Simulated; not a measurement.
Species: Fe I. Configuration: [Ar] 3d5.5 4s2 4f0.5 (fractional occupations, a model configuration).

Calculated with a radial shooting solver on a logarithmic mesh with Libxc functionals: Dirac Kohn-Sham, LDA (Slater exchange, Perdew-Wang correlation), spin-unpolarised, spherical densities, finite nucleus; open shells fill j = l - 1/2 first; Fermi nuclear charge, rms radius 3.7377 fm.

Energy parts (Ry):
| part | energy |
|---|---|
| total | -2540.05428 |
| kinetic | 2574.23695 |
| electron-nucleus | -6072.53876 |
| Hartree | 1064.35869 |
| exchange-correlation | -106.11116 |

Orbitals (lengths in bohr, moments of r in powers of bohr; r(max) is where P^2 peaks; r(90%) holds 90 % of the orbital's charge):
[
 {"orbital": "1s1/2", "occ.": "2", "eigenvalue (Ry)": "-513.6253", "<1/r>": "25.93", "r(max)": "0.03833", "r(90%)": "0.105"},
 {"orbital": "2s1/2", "occ.": "2", "eigenvalue (Ry)": "-60.59960", "<1/r>": "5.567", "r(max)": "0.2229", "r(90%)": "0.415"},
 {"orbital": "2p1/2", "occ.": "2", "eigenvalue (Ry)": "-52.39790", "<1/r>": "5.521", "r(max)": "0.1781", "r(90%)": "0.384"},
 {"orbital": "2p3/2", "occ.": "4", "eigenvalue (Ry)": "-51.48307", "<1/r>": "5.422", "r(max)": "0.1806", "r(90%)": "0.388"},
 {"orbital": "3s1/2", "occ.": "2", "eigenvalue (Ry)": "-7.34841", "<1/r>": "1.756", "r(max)": "0.7004", "r(90%)": "1.21"},
 {"orbital": "3p1/2", "occ.": "2", "eigenvalue (Ry)": "-4.95170", "<1/r>": "1.631", "r(max)": "0.7066", "r(90%)": "1.31"},
 {"orbital": "3p3/2", "occ.": "4", "eigenvalue (Ry)": "-4.83646", "<1/r>": "1.608", "r(max)": "0.7139", "r(90%)": "1.32"},
 {"orbital": "3d3/2", "occ.": "4", "eigenvalue (Ry)": "-1.01796", "<1/r>": "1.250", "r(max)": "0.6994", "r(90%)": "1.87"},
 {"orbital": "3d5/2", "occ.": "1.5", "eigenvalue (Ry)": "-1.00603", "<1/r>": "1.244", "r(max)": "0.7020", "r(90%)": "1.88"},
 {"orbital": "4s1/2", "occ.": "2", "eigenvalue (Ry)": "-0.66839", "<1/r>": "0.4783", "r(max)": "2.277", "r(90%)": "4.11"},
 {"orbital": "4f5/2", "occ.": "0.5", "eigenvalue (Ry)": "-0.02109", "<1/r>": "0.03956", "r(max)": "25.94", "r(90%)": "36.0"},
 {"orbital": "4f7/2", "occ.": "0", "eigenvalue (Ry)": "-0.02109", "<1/r>": "0.03956", "r(max)": "25.94", "r(90%)": "36.0"}
]

The highest occupied level is 4f5/2 at -0.287 eV. The electron density at the nucleus is 1.502e+04 e/bohr^3. Summed over all electrons, <r^2> = 423.8 bohr^2, which gives a Langevin (diamagnetic) susceptibility term of -336 x 10^-6 cm^3/mol. The density falls to 0.001 e/bohr^3 at r = 4.24 bohr.

Cost: the run behind this took 0.11 s (wall time) on one thread (processor not recorded).
